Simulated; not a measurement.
Intended: C2H7AlO, singlet, geometry from GFN2-xTB (such geometries of metal compounds can be far from the true shape), CCSD/STO-3G run with an electronic-structure code.

Input for the program:
Input:
```yaml
crystal:
  atoms:
    - {symbol: Al, position_ang: [0.04367935, -0.01071840, 0.02948782]}
    - {symbol: C, position_ang: [-1.44752066, -1.34195573, 0.04740224]}
    - {symbol: H, position_ang: [-1.11874466, -2.31455965, -0.32848525]}
    - {symbol: H, position_ang: [-2.30192831, -1.03442102, -0.55700306]}
    - {symbol: H, position_ang: [-1.81385232, -1.51596260, 1.06270237]}
    - {symbol: C, position_ang: [0.01448756, 1.69360541, -1.01483942]}
    - {symbol: H, position_ang: [0.85812912, 1.75048597, -1.70790879]}
    - {symbol: H, position_ang: [0.09954629, 2.56465910, -0.35957311]}
    - {symbol: H, position_ang: [-0.89618418, 1.81920068, -1.60203496]}
    - {symbol: O, position_ang: [1.38167833, -0.33904782, 0.93276771]}
    - {symbol: H, position_ang: [2.14997442, -0.52757875, 1.45144254]}
basis:
  gaussian:
    orbitals: STO-3G
magnetization: {spin_polarized: false}
correlation: {method: ccsd}
```

It wrote (shortened):

```
Error: YAML parse error: error: line 2 column 3: crystal: missing field `lattice` (a structure is typed as `lattice` and `atoms`, a molecule's as `atoms` in Å alone, or read from a run's directory, `checkpoint`)
 --> <input>:2:3
  |
1 | crystal:
2 |   atoms:
  |   ^ crystal: missing field `lattice` (a structure is typed as `lattice` and `atoms`, a molecule's as `atoms` in Å alone, or read from a run's directory, `checkpoint`)
3 |     - {symbol: Al, position_ang: [0.04367935, -0.01071840, 0.029487…
4 |     - {symbol: C, position_ang: [-1.44752066, -1.34195573, 0.047402…
  |
```

Question: What went wrong, and how is it mended?

Answer: periodic was left out. The program stops before any SCF cycle: `Error: YAML parse error: error: line 2 column 3: crystal: missing field 'lattice' (a structure is typed as 'lattice' and 'atoms', a molecule's as 'atoms' in Å alone, or read from a run's directory, 'checkpoint')`. Mend: periodic: [false, false, false].
```diff
 crystal:
+  periodic: [false, false, false]
   atoms:
```
The mended run converges to -391.99430 Eh.
